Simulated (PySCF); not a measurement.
## Sm(NC)3 at several levels of theory

Computed with PySCF 2.14.0 (density fitting, no spin-orbit coupling) at the geometry relaxed with PBE0:

```xyz
7
Sm(NC)3 (singlet in the valence; each metal's 4f electrons, 5 of them, lie in its core potential, out of spins and levels)
Sm    0.0000    0.0000    0.0000
N     2.2506    0.0000    0.0000
C     3.4376    0.0000    0.0000
N    -1.1253    1.9490    0.0000
C    -1.7188    2.9771    0.0000
N    -1.1253   -1.9490    0.0000
C    -1.7188   -2.9771    0.0000
```

```csv
level,basis,state,HOMO (eV),gap (eV),charge on Sm1 (e),population of f-type functions on Sm1 (polarisation alone where 4f lies in the core),dipole about the centre of mass (D),largest force component (eV/Å)
PBE0,"Sm lcecp-1-SVP with ECP51, N def2-SVP, C def2-SVP",singlet,-8.69,5.21,1.42,0.07,0.00,0.00
wB97X,the same,singlet,-11.29,9.91,1.43,0.07,0.00,0.40
TPSS,the same,singlet,-7.28,3.26,1.34,0.06,0.00,1.07
HF,the same,singlet,-12.71,11.96,1.79,0.06,0.00,2.81
PBE0,"Sm lcecp-1-TZVP with ECP51, N def2-TZVP, C def2-TZVP",singlet,-8.84,5.35,1.80,0.07,0.00,0.92
```

In the lcecp rows the 4f levels are missing from HOMO and gap, and the state counts the valence alone.

Charges are Mulliken's, which hang on the basis. The relaxation used the grid (50, 194), these runs (75, 302) or, all-electron (x2c bases, spin-free X2C Hamiltonian), (99, 590).

Question: What does B3LYP with Sm lcecp-1-SVP with ECP51, N def2-SVP, C def2-SVP give here?

Answer: state singlet, HOMO (eV) -8.42, gap (eV) 4.61, charge on Sm1 (e) 1.32, population of f-type functions on Sm1 (polarisation alone where 4f lies in the core) 0.06, dipole about the centre of mass (D) 0.00, largest force component (eV/Å) 0.17. Time: 9.6 s on 2 threads of Arm Neoverse N1, on a shared host, from an already converged density.

In the first row's basis the gap widens with exact exchange: 3.3 eV for TPSS (none); 4.6 to 5.2 eV for B3LYP, PBE0 (a fixed share); 9.9 to 12.0 eV for wB97X, Hartree–Fock (rising or full at long range).

A frequency check found unstable modes (1, the lowest at -20 cm⁻¹), so the relaxed geometry is a saddle point, or these are noise. An lcecp potential fixes the number of 4f electrons, so in runs with it no electron can move into or out of that shell.
